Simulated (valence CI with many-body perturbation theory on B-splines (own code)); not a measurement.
Level structure of Cm XLVII

Method: valence CI with perturbative core correlation (CI+MBPT): four valence electrons over a frozen Dirac-Fock core [Kr] 4d10, a basis of 7 s, 7 p, 7 d, 7 f, 4 g, 2 h functions for each j, with the one-electron correlation potential Σ1 (screened to all orders), the two-electron term Σ2, the three-electron term Σ3, Breit, model QED; selected single and double excitations, second order for the rest, scaled by the run's own slope (own B-spline code, finite nucleus).

The last digits are not significant, and no measured levels were compared; by estimate large intervals hold to a few tenths of a per cent, small ones and those within an open d or f shell to about a per cent. Excitations out of the core, of the other parity, are not computed and may begin above about 264 eV (a cautious bound); beyond it only levels of the ground parity were kept, without lifetimes.

Levels 46 to 90 of 108, with energies above the lowest level, (4f5/2^4) J=4. "Leading %" is the weight of the configuration and term that name the level; weights of strongly mixed levels are sums over their largest components and can fall short. In the jj column 3d3/2^4 stands for four electrons in 3d with j = 3/2.

| No. | Configuration | Term | J | E (cm⁻¹) | Leading % | g | Leading jj |
| --- | --- | --- | --- | --- | --- | --- | --- |
| 46 | 4f4 | 3H | 5 | 391730 | 37 | 1.093 | 4f5/2^2 4f7/2^2 (79 %) |
| 47 | 4f4 | 3G | 4 | 396400 | 54 | 1.017 | 4f5/2^2 4f7/2^2 (91 %) |
| 48 | 4f4 | 3G | 3 | 396690 | 42 | 0.985 | 4f5/2^2 4f7/2^2 (87 %) |
| 49 | 4f4 | 5D | 2 | 398420 | 38 | 1.132 | 4f5/2^2 4f7/2^2 (87 %) |
| 50 | 4f4 | 5D | 3 | 403140 | 33 | 1.152 | 4f5/2^2 4f7/2^2 (83 %) |
| 51 | 4f4 | 1L | 8 | 408870 | 49 | 1.049 | 4f5/2^2 4f7/2^2 (96 %) |
| 52 | 4f4 | 5D | 0 | 412640 | 55 |  | 4f5/2^2 4f7/2^2 (92 %) |
| 53 | 4f4 | 3K | 7 | 414470 | 60 | 1.057 | 4f5/2^2 4f7/2^2 (57 %) |
| 54 | 4f4 | 3K | 7 | 422880 | 52 | 1.051 | 4f5/2 4f7/2^3 (52 %) |
| 55 | 4f4 | 5I | 8 | 432910 | 43 | 1.085 | 4f5/2 4f7/2^3 (86 %) |
| 56 | 4f4 | 3H | 5 | 437190 | 45 | 1.048 | 4f5/2^2 4f7/2^2 (79 %) |
| 57 | 4f4 | 3F | 3 | 437420 | 38 | 1.067 | 4f5/2^2 4f7/2^2 (83 %) |
| 58 | 4f4 | 1I | 6 | 440180 | 40 | 1.042 | 4f5/2^2 4f7/2^2 (87 %) |
| 59 | 4f4 | 3G | 4 | 444340 | 33 | 1.047 | 4f5/2^2 4f7/2^2 (82 %) |
| 60 | 4f4 | 3P | 2 | 452930 | 40 | 1.177 | 4f5/2^2 4f7/2^2 (76 %) |
| 61 | 4f4 | 3P | 1 | 457410 | 52 | 1.090 | 4f5/2^2 4f7/2^2 (71 %) |
| 62 | 4f4 | 3G | 4 | 461620 | 48 | 1.028 | 4f5/2 4f7/2^3 (72 %) |
| 63 | 4f4 | 3F | 2 | 468440 | 40 | 1.176 | 4f5/2 4f7/2^3 (78 %) |
| 64 | 4f4 | 3L | 9 | 468680 | 72 | 1.076 | 4f5/2 4f7/2^3 (100 %) |
| 65 | 4f4 | 3H | 6 | 473390 | 53 | 1.117 | 4f5/2 4f7/2^3 (80 %) |
| 66 | 4f4 | 3I | 5 | 473550 | 28 | 1.086 | 4f5/2 4f7/2^3 (90 %) |
| 67 | 4f4 | 3D | 1 | 474110 | 53 | 0.811 | 4f5/2 4f7/2^3 (82 %) |
| 68 | 4f4 | 3F | 3 | 475840 | 42 | 1.178 | 4f5/2 4f7/2^3 (94 %) |
| 69 | 4f4 | 3H | 4 | 488710 | 32 | 1.060 | 4f5/2^2 4f7/2^2 (50 %) |
| 70 | 4f4 | 3I | 7 | 497680 | 48 | 1.057 | 4f5/2 4f7/2^3 (97 %) |
| 71 | 4f4 | 1N | 10 | 504570 | 50 | 1.043 | 4f5/2 4f7/2^3 (95 %) |
| 72 | 4f4 | 3F | 2 | 506690 | 38 | 1.043 | 4f5/2^2 4f7/2^2 (56 %) |
| 73 | 4f4 | 3H | 6 | 510410 | 54 | 1.129 | 4f5/2 4f7/2^3 (47 %) |
| 74 | 4f4 | 1G | 4 | 512480 | 47 | 1.033 | 4f5/2 4f7/2^3 (82 %) |
| 75 | 4f4 | 3F | 4 | 516650 | 26 | 1.146 | 4f5/2 4f7/2^3 (63 %) |
| 76 | 4f4 | 3H | 5 | 522460 | 37 | 1.101 | 4f5/2 4f7/2^3 (84 %) |
| 77 | 4f4 | 3G | 3 | 522790 | 51 | 0.911 | 4f5/2 4f7/2^3 (87 %) |
| 78 | 4f4 | 3H | 6 | 524460 | 33 | 1.047 | 4f5/2 4f7/2^3 (92 %) |
| 79 | 4f4 | 1D | 2 | 529330 | 51 | 0.967 | 4f5/2 4f7/2^3 (74 %) |
| 80 | 4f4 | 3G | 5 | 529430 | 53 | 1.096 | 4f5/2 4f7/2^3 (83 %) |
| 81 | 4f4 | 1I | 6 | 542860 | 40 | 1.068 | 4f5/2^2 4f7/2^2 (53 %) |
| 82 | 4f4 | 3F | 3 | 543790 | 37 | 1.120 | 4f5/2 4f7/2^3 (90 %) |
| 83 | 4f4 | 1G | 4 | 550370 | 36 | 1.064 | 4f5/2 4f7/2^3 (54 %) |
| 84 | 4f4 | 3K | 8 | 550880 | 49 | 1.054 | 4f5/2 4f7/2^3 (96 %) |
| 85 | 4f4 | 3I | 7 | 564670 | 60 | 1.085 | 4f5/2 4f7/2^3 (97 %) |
| 86 | 4f4 | 3K | 8 | 586160 | 48 | 1.093 | 4f7/2^4 (94 %) |
| 87 | 4f4 | 3H | 4 | 587380 | 58 | 0.970 | 4f5/2 4f7/2^3 (56 %) |
| 88 | 4f4 | 3P | 2 | 589190 | 46 | 1.214 | 4f5/2 4f7/2^3 (59 %) |
| 89 | 4f4 | 3G | 5 | 594350 | 47 | 1.087 | 4f5/2 4f7/2^3 (81 %) |
| 90 | 4f4 | 3D | 1 | 594500 | 57 | 0.919 | 4f5/2 4f7/2^3 (90 %) |

Where two levels of one J and parity lie close, their mixing, g and order are uncertain.

Time and hardware: the run behind this took 2.6 min of wall time on one thread of Intel Xeon at 2.3 GHz. The host was shared with other jobs, which can slow a run.
